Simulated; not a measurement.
Results of a calculation; reference values are marked as such.
The nobelium ion No3+, configuration [Hg] 5f13 6p4 7s2 (not the ground configuration).

Level of theory: Dirac Kohn-Sham, PBE, spin-unpolarised, spherical densities, point nucleus; open shells are shared between the two j in proportion to 2j + 1 (a radial shooting solver on a logarithmic mesh with Libxc functionals).

Energy parts (hartree):
part                       energy
total                 -36807.8323
kinetic                48532.2922
electron-nucleus      -98125.4188
Hartree                13367.8887
exchange-correlation    -582.5944

Orbitals (lengths in bohr, moments of r in powers of bohr):
| orbital | occ. | eigenvalue (hartree) | <1/r> |
|---|---|---|---|
| 1s1/2 | 2 | -5513.938 | 151.4 |
| 2s1/2 | 2 | -1073.757 | 39.23 |
| 2p1/2 | 2 | -1037.888 | 38.99 |
| 2p3/2 | 4 | -799.0183 | 25.71 |
| 3s1/2 | 2 | -280.5674 | 14.02 |
| 3p1/2 | 2 | -264.4381 | 13.87 |
| 3p3/2 | 4 | -207.9132 | 10.34 |
| 3d3/2 | 4 | -183.8063 | 10.24 |
| 3d5/2 | 6 | -173.1502 | 9.621 |
| 4s1/2 | 2 | -76.58575 | 5.998 |
| 4p1/2 | 2 | -69.13858 | 5.870 |
| 4p3/2 | 4 | -53.65728 | 4.662 |
| 4d3/2 | 4 | -42.28229 | 4.491 |
| 4d5/2 | 6 | -39.57469 | 4.271 |
| 4f5/2 | 6 | -24.58479 | 4.038 |
| 4f7/2 | 8 | -23.82380 | 3.956 |
| 5s1/2 | 2 | -18.85483 | 2.729 |
| 5p1/2 | 2 | -15.76102 | 2.609 |
| 5p3/2 | 4 | -11.68499 | 2.143 |
| 5d3/2 | 4 | -7.25307 | 1.925 |
| 5d5/2 | 6 | -6.65548 | 1.836 |
| 6s1/2 | 2 | -3.79460 | 1.151 |
| 6p1/2 | 1.33333 | -2.83740 | 1.034 |
| 6p3/2 | 2.66667 | -2.14386 | 0.8438 |
| 5f5/2 | 5.57143 | -1.74326 | 1.357 |
| 5f7/2 | 7.42857 | -1.64993 | 1.320 |
| 6d3/2 | 0 | -1.09735 | 0.6168 |
| 7s1/2 | 2 | -1.06333 | 0.4712 |
| 6d5/2 | 0 | -1.04125 | 0.5871 |
| 7p1/2 | 0 | -0.83229 | 0.4104 |
| 7p3/2 | 0 | -0.71268 | 0.3585 |
| 6f5/2 | 0 | -0.40119 | 0.2902 |
| 6f7/2 | 0 | -0.39791 | 0.2878 |

The highest occupied level is 7s1/2 at -28.935 eV. The configuration is held as typed, so some empty levels lie below it. Summed over all electrons, <r^2> = 56.71 bohr^2, which gives a Langevin (diamagnetic) susceptibility term of -44.9 x 10^-6 cm^3/mol.

Run time: the calculation behind this took 0.36 s of wall time on one thread (processor not recorded).
